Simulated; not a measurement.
CH$_{6}$BNSi at its PBE0-D4/def2-TZVP geometry, where that method's forces vanish. The species carries charge 0 and has multiplicity 1. The bonds changed during the relaxation, so this is another structure than the one it started from.

```json
{"atom": "N1", "x (Å)": "-0.0379", "y (Å)": "1.1920", "z (Å)": "-0.2724"}
{"atom": "C2", "x (Å)": "-0.6287", "y (Å)": "0.0798", "z (Å)": "0.5092"}
{"atom": "B3", "x (Å)": "-0.1653", "y (Å)": "-0.2001", "z (Å)": "-0.9954"}
{"atom": "Si4", "x (Å)": "0.7283", "y (Å)": "-1.1801", "z (Å)": "0.4244"}
{"atom": "H5", "x (Å)": "0.8277", "y (Å)": "1.6126", "z (Å)": "0.0459"}
{"atom": "H6", "x (Å)": "-0.6986", "y (Å)": "1.8951", "z (Å)": "-0.5787"}
{"atom": "H7", "x (Å)": "-1.5603", "y (Å)": "0.2771", "z (Å)": "1.0223"}
{"atom": "H8", "x (Å)": "-0.7237", "y (Å)": "-0.2806", "z (Å)": "-2.0426"}
{"atom": "H9", "x (Å)": "2.0189", "y (Å)": "-0.8635", "z (Å)": "1.1075"}
{"atom": "H10", "x (Å)": "0.2396", "y (Å)": "-2.5323", "z (Å)": "0.7799"}
```

**Question.** For each bond, give half the difference of the two atoms' forces along it (eV/Å; positive pushes the atoms apart) under PBE-D4, r2SCAN-D4, B3LYP-D4, ωB97M-V in def2-TZVPP. (Estimate.)

**Answer.** Computed: 
| bond | length (Å) | PBE-D4 | r2SCAN-D4 | B3LYP-D4 | ωB97M-V |
| --- | --- | --- | --- | --- | --- |
| N1–C2 | 1.482 | 0.13 | 0.27 | 0.32 | 0.33 |
| N1–B3 | 1.574 | 0.07 | 0.17 | 0.24 | 0.27 |
| N1–H5 | 1.014 | 0.20 | -0.04 | -0.07 | -0.16 |
| N1–H6 | 1.012 | 0.18 | -0.07 | -0.11 | -0.14 |
| C2–B3 | 1.599 | 0.23 | 0.16 | 0.23 | 0.20 |
| C2–Si4 | 1.854 | 0.13 | 0.03 | 0.12 | 0.06 |
| C2–H7 | 1.082 | 0.04 | -0.07 | -0.15 | -0.16 |
| B3–Si4 | 1.943 | 0.12 | 0.08 | 0.17 | 0.09 |
| B3–H8 | 1.190 | -0.04 | -0.10 | -0.19 | -0.17 |
| Si4–H9 | 1.494 | 0.04 | -0.02 | -0.08 | -0.11 |
| Si4–H10 | 1.481 | 0.03 | -0.05 | -0.12 | -0.12 |

B3LYP here is the variant with VWN-RPA as its local correlation; programs differ in this.

Wall-clock times of runs on this molecule (10 atoms): PBE-D4/def2-TZVPP single point, 2.6 s; PBE0-D4/def2-TZVPP single point, 2.8 s; r2SCAN-D4/def2-TZVPP single point, 4.4 s; B97M-V/def2-TZVPP single point, 8.5 s; PBE0-D4/def2-TZVP relaxation, 26 s; PBE0-D4/def2-TZVP vibrational analysis, 1.9 min. They ran on 2 threads of AMD EPYC 7B13. The hosts were shared with other jobs. The program was a development build.
